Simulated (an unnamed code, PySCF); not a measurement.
Breaking the Mg1–H2 bond in FHMg (SMILES [F][MgH]) (multiplicity 1 held, fragments rigid). Energies count from the point at 1.682 Å.
Geometry at that point (charge 0, multiplicity 1):
```xyz
3

Mg     0.000     0.000    -0.644
H      0.000     0.000    -2.326
F      0.000     0.000     1.117
```

| level | energy at R = 5.381 Å (eV) | cost |
|---|---|---|
| R-HF/3-21G | 6.207 | - |
| R-HF/6-31G* | 6.094 | - |
| U-HF/6-31G* | 2.116 | - |
| R-HF/def2-TZVPPD | 5.785 | - |
| R-PBE/def2-TZVPPD | 4.027 | ×1 |
| U-PBE/def2-TZVPPD | 2.923 | - |
| R-r2SCAN/def2-TZVPPD | 4.375 | ×2 |
| U-B3LYP/6-31G* | 3.062 | - |
| R-B3LYP/def2-TZVPPD | 4.454 | ×0.7 |
| U-B3LYP/def2-TZVPPD | 3.089 | - |
| R-wB97X-V/def2-TZVPPD | 5.542 | ×2 |
| U-wB97X-V/def2-TZVPPD | 3.145 | - |
| R-MP2/def2-TZVPPD | 4.325 | - |
| U-MP2/def2-TZVPPD | 2.864 | - |
| R-CCSD/def2-TZVPPD | 3.168 | - |
| U-CCSD/def2-TZVPPD | 3.076 | - |
| R-CCSD(T)/def2-TZVPPD | 2.955 | ×4 |
| SC-NEVPT2 on CASSCF(2,2)/def2-TZVPPD | 2.876 | - |
| FIC-MRCISD on CASSCF(2,2)/def2-TZVPPD | 2.987 | - |
| FIC-MRCISD+Q on CASSCF(2,2)/def2-TZVPPD | 3.060 | - |

The rows run from 2.116 (U-HF/6-31G*) to 6.207 eV (R-HF/3-21G). In def2-TZVPPD the value moves R-HF 5.785, R-MP2 4.325, R-CCSD 3.168, R-CCSD(T) 2.955, a shift of -2.830 from R-HF to R-CCSD(T). With the bond stretched this far, coupled cluster on a closed-shell reference breaks down: R-CCSD ends above and R-CCSD(T) below both U-CCSD (3.076) and FIC-MRCISD+Q (3.060), which is a failure of the restricted method and not the bond's true energy. The 3 U-functionals in def2-TZVPPD without D3 or D4 span 0.222, from U-PBE to U-wB97X-V.

Restricted levels (R-, RO-) in cc, def2 and unpolarised 6-31G sets keep to the state of the molecule at rest. Unrestricted levels (U-) break spin symmetry where that is lower. Active spaces are followed from a long bond inwards. Curves can end on different states.

Frozen-core correlation. Rows in 3-21G, 6-31G* carry no dispersion term and start afresh at each structure (6-31G* with six Cartesian d functions).

Doubts at one or more of the structures used: a restricted determinant that unrestricted orbitals would lower (R-HF/3-21G, R-HF/6-31G*, R-HF/def2-TZVPPD, R-PBE/def2-TZVPPD, R-r2SCAN/def2-TZVPPD, R-B3LYP/def2-TZVPPD, R-wB97X-V/def2-TZVPPD, R-MP2/def2-TZVPPD, R-CCSD/def2-TZVPPD, R-CCSD(T)/def2-TZVPPD); a spin-contaminated determinant (U-HF/6-31G*, U-PBE/def2-TZVPPD, U-B3LYP/6-31G*, U-B3LYP/def2-TZVPPD, U-wB97X-V/def2-TZVPPD, U-MP2/def2-TZVPPD, U-CCSD/def2-TZVPPD); other coupled-cluster roots lie near (R-CCSD/def2-TZVPPD, R-CCSD(T)/def2-TZVPPD); T1 above 0.05 (R-CCSD/def2-TZVPPD, R-CCSD(T)/def2-TZVPPD).

The values were computed with the unnamed code (Gaussian basis) for Hartree–Fock, density functionals and correlated methods; PySCF for 3-21G rows, 6-31G* rows. Each number belongs to the level named beside it.

Costs are rough ratios of core time to R-PBE/def2-TZVPPD (about 1.4 s over the structures, on one shared machine); a dash marks a level with no comparable run of its own.

The unnamed code is an electronic-structure program.
